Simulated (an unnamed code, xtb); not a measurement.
One start relaxed at several levels (xtb for GFN2-xTB, else the unnamed code in def2-TZVP; the unnamed code runs restricted): C2H11NSi2 (intended: SMILES C[C@H](N)[SiH2][SiH3]), every atom displaced at random, sigma 0.20 A.

```xyz
16

C     -0.8868    -0.4059     2.0547
C     -0.7537    -0.0487     0.6136
N     -0.6497    -1.7967    -0.4840
Si     0.8341     0.6309    -0.0763
Si     0.6350     1.3206    -2.0172
H      0.6167    -1.4786     2.2206
H     -0.5887     0.3038     2.4840
H     -1.5390    -1.4729     2.2228
H     -1.8160    -0.1541     0.2474
H      0.1596    -2.0130     0.0995
H     -0.7459    -1.5711    -1.3306
H      1.9479    -0.0614    -0.0905
H      1.0167     2.1503     1.2088
H      0.2448     0.0649    -2.7216
H      2.1015     2.3073    -2.4235
H     -0.5765     2.2249    -2.0075
```
Charge 0, spin multiplicity 1.

Bonds are judged by distance (1.2 times the sum of covalent radii, 1.32 for bridging hydrogen, 1.5 where pieces are held stiffly; atoms across a flat four-ring of two O, N, S or halogen bridges, and doubly bridged s-block atoms, are not joined).

```json
[
 {"level": "GFN2-xTB", "first stationary point": "minimum", "lowering from it (kcal/mol)": "0.0", "final structure": "same bonds", "point group": "C1", "C–C bonds (Å)": "1.524", "C–N bonds (Å)": "1.465", "C–Si bonds (Å)": "1.930", "lowest mode (cm⁻¹)": "43", "rough cost (core-s, shared machine)": "-"},
 {"level": "PBE", "first stationary point": "minimum", "lowering from it (kcal/mol)": "0.0", "final structure": "same bonds", "point group": "C1", "C–C bonds (Å)": "1.530", "C–N bonds (Å)": "1.478", "C–Si bonds (Å)": "1.925", "lowest mode (cm⁻¹)": "59", "rough cost (core-s, shared machine)": "800"},
 {"level": "PBE0", "first stationary point": "minimum", "lowering from it (kcal/mol)": "0.0", "final structure": "same bonds", "point group": "C1", "C–C bonds (Å)": "…", "C–N bonds (Å)": "…", "C–Si bonds (Å)": "…", "lowest mode (cm⁻¹)": "59", "rough cost (core-s, shared machine)": "2000"}
]
```

### Question
Estimate the withheld PBE0 entries.

### Answer

- PBE0, C–C bonds (Å): 1.521
- PBE0, C–N bonds (Å): 1.466
- PBE0, C–Si bonds (Å): 1.909
